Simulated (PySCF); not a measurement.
AlH, SMILES [AlH] (connectivity only; charge and spin as stated), neutral, multiplicity 1. Atoms are numbered in the order given.

```xyz
2

Al     0.0000     0.0000    -0.1188
H      0.0000     0.0000     1.5439
```
Charge 0, spin multiplicity 1.

Coordinates come from a r2SCAN-D4/def2-TZVPD optimisation.

Method: PBE/def2-TZVPD in PySCF.

Mulliken values depend strongly on the basis, most of all with diffuse functions as here. ESP charges are fitted to the potential on shells at 1.4 to 2.0 van der Waals radii. Atomic charges (e):

```
atom  Mulliken    IAO  meta-Löwdin  ESP fit
----  --------  -----  -----------  -------
Al1       0.12   0.22            …     0.12
H2       -0.12  -0.22            …    -0.12
```

Task: Complete the blanks. (Estimate from the structure and the level; the computed values follow.)

Result: 
- Al1, meta-Löwdin: 0.17
- H2, meta-Löwdin: -0.17
